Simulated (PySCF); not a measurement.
Ranking problems on computed properties.

Species are written as SMILES; each is one conformer at its optimised geometry, gas phase, non-relativistic unless stated; the electronic structure was computed with PySCF and density fitting.

Dipoles, sizes and rotational constants follow the conformer. The torsions of the flexible species, by atom-mapped SMILES:
- `[CH2:1]=[CH:2][C:3](=[O:4])[C@@H:5]([C:6]#[N:7])[O:8][SiH3:9]`: C1–C2–C3–O4 -3°, C2–C3–C5–C6 59°, C3–C5–O8–Si9 -7°
- `[CH3:1][CH2:2][CH2:3][OH:4]`: C1–C2–C3–O4 179°, H–O4–C3–C2 57°
- `[SiH3:1][CH2:2][CH2:3][SiH3:4]`: Si1–C2–C3–Si4 -179°
- `[SiH3:1][SiH2:2][N:3]([SiH3:4])[SiH3:5]`: Si1–Si2–N3–Si4 -82°
- `[CH3:1][c:2]1[cH:3][o:4][cH:5][n+:6]1[CH:7]=[O:8]`: C5–N6–C7–O8 0°
- `[CH3:1][O:2][c:3]1[cH:4][cH:5][s:6][c:7]1[CH2:8][OH:9]`: C1–O2–C3–C4 1°, S6–C7–C8–O9 -135°, H–O9–C8–C7 -51°

The conformers of `N#C[C@@H]1CO[SiH2]CC1=O` aren't listed.

**Question.** Rank by HOMO energy, lowest first (B3LYP/def2-SVPD at GFN2-xTB geometries).
A. `FC(F)[SiH3]` (CH4F2Si)
B. `C1[SiH2]OC[C@@H](C#N)C1=O` (C5H7NO2Si)
C. `CCCO` (C3H8O)
D. `C=CC(=O)[C@@H](C#N)O[SiH3]` (C5H7NO2Si)

**Answer.** A (-8.53 eV), D (-8.01 eV), B (-7.71 eV), C (-7.59 eV).

**Question.** By how much do the two ends of that ranking differ?

**Answer.** By 0.94 eV, between `CCCO` (1-propanol) and `FC(F)[SiH3]`.

**Question.** Rank by lowest triplet excitation (Tamm–Dancoff), lowest first (TDA B3LYP/def2-SVPD at GFN2-xTB geometries).
A. `C=CC(=O)[C@@H](C#N)O[SiH3]` (C5H7NO2Si)
B. `FC(F)[SiH3]` (CH4F2Si)
C. `CCCO` (C3H8O)
D. `N#C[C@@H]1CO[SiH2]CC1=O` (C5H7NO2Si)

**Answer.** A (3.35 eV), D (3.82 eV), C (6.45 eV), B (6.95 eV).

**Question.** Give the two extremes of that set in kJ/mol.

**Answer.** `C=CC(=O)[C@@H](C#N)O[SiH3]`: 324 kJ/mol; `FC(F)[SiH3]`: 671 kJ/mol.

**Question.** Rank by electronic spatial extent ⟨r²⟩ about the centre of nuclear charge, highest first (CAM-B3LYP/def2-SVPD at GFN2-xTB geometries).
A. `CC1=COC=[N+]1C=O`
B. `C(C[SiH3])[SiH3]`
C. `F[PH2](F)F`
D. `[SiH3]N([SiH3])[SiH2][SiH3]`

**Answer.** D (1361 bohr²), B (899 bohr²), A (870 bohr²), C (323 bohr²).

**Question.** Give the two extremes of that set in Å².

**Answer.** `F[PH2](F)F`: 90 Å²; `[SiH3][SiH2]N([SiH3])[SiH3]`: 381 Å².

**Question.** Rank by HOMO–LUMO gap, highest first (B3LYP/def2-SVPD at GFN2-xTB geometries).
A. `FC(F)[SiH3]` (CH4F2Si)
B. `C=CC(=O)[C@@H](C#N)O[SiH3]` (C5H7NO2Si)
C. `N#C[C@@H]1CO[SiH2]CC1=O` (C5H7NO2Si)
D. `OCCC` (C3H8O)

**Answer.** A (8.38 eV), D (7.92 eV), C (5.99 eV), B (4.98 eV).

**Question.** Give the two extremes of that set in kcal/mol.

**Answer.** `C=CC(=O)[C@@H](C#N)O[SiH3]`: 115 kcal/mol; `FC(F)[SiH3]`: 193 kcal/mol.

**Question.** Rank by smallest rotational constant, lowest first (GFN2-xTB).
A. `c1c(C)[n+](co1)C=O` ([C5H6NO2]+)
B. `[SiH3]P[SiH3]` (H7PSi2)
C. `[SiH3]CC[SiH3]` (C2H10Si2)
D. `[SiH3][SiH2]N([SiH3])[SiH3]` (H11NSi4)
E. `FC(F)[SiH3]` (CH4F2Si)
F. `CCCO` (C3H8O)
G. `C(c1c(OC)ccs1)O` (C6H8O2S)

**Answer.** G (0.799 GHz), D (0.969 GHz), A (1.277 GHz), C (1.364 GHz), B (2.051 GHz), E (3.117 GHz), F (3.571 GHz).

**Question.** Give the two extremes of that set in cm⁻¹.

**Answer.** `COc1ccsc1CO`: 0.0266 cm⁻¹; `CCCO` (1-propanol): 0.1191 cm⁻¹.

**Question.** Rank by lowest singlet excitation, lowest first (TDDFT B3LYP/def2-SVPD at GFN2-xTB geometries).
A. `C=CC(=O)[C@@H](C#N)O[SiH3]` (C5H7NO2Si)
B. `FC([SiH3])F` (CH4F2Si)
C. `CCCO` (C3H8O)
D. `N#C[C@@H]1CO[SiH2]CC1=O` (C5H7NO2Si)

**Answer.** A (3.71 eV), D (4.33 eV), C (6.71 eV), B (7.47 eV).

Timing: 10 timed runs behind this (inputs of 6 to 17 atoms) took 6.9 s to 2.6 min of wall time each (median 29 s), on one thread of Arm Neoverse N1 or Intel Xeon at 2.5 GHz (where recorded). Of these: TDDFT CAM-B3LYP/def2-SVPD (4 runs, 6 to 16 atoms), 20 to 67 s each; TDDFT B3LYP/def2-SVPD (4 runs, 8 to 16 atoms), 6.9 s to 2.6 min each. This isn't a like-for-like benchmark. Some hosts were shared with other jobs, which can slow a run.
